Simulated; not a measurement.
Species: Hs8+. Configuration: [Rn] 5f14 (the NIST ground configuration). Calculated with a radial shooting solver on a logarithmic mesh with Libxc functionals: scalar-relativistic Kohn-Sham, PBE, spin-unpolarised, spherical densities, point nucleus.

Normalised radial functions P(r) = r R(r), r in bohr:

```
   r/bohr * 4f, o 6s, + 5f (the largest magnitude, 2, reaches the edge; | marks zero, & curves that meet)
 0.002254                             & o
 0.003444                             & o
 0.005305                             & o
 0.008106                             &o
  0.01249                            o&
  0.01923                          o  &
  0.02939                          o  +*
  0.04527                            o|+*
  0.06973                             |  +o *
   0.1066                             |  o  +       *
   0.1641                       o     |        +              *
   0.2508                           o |     +                    *
   0.3863                       +     |        o       *
    0.595             +             o |    *
   0.9093             o +             *
    1.401                    o  +     *
    2.157                            &*
    3.297                             &
```

4f: eigenvalue -937.92 eV, 0 radial nodes, <r> = 0.268 bohr, 90 % of the charge inside 0.408 bohr. 6s: eigenvalue -209.72 eV, 5 radial nodes at r = 0.0110, 0.0477, 0.124, 0.270, 0.565 bohr, <r> = 1.01 bohr, 90 % of the charge inside 1.41 bohr. 5f: eigenvalue -147.97 eV, 1 radial node at r = 0.321 bohr, <r> = 0.787 bohr, 90 % of the charge inside 1.19 bohr.

The calculation behind this needed 0.25 s of wall time on one thread (processor not recorded).
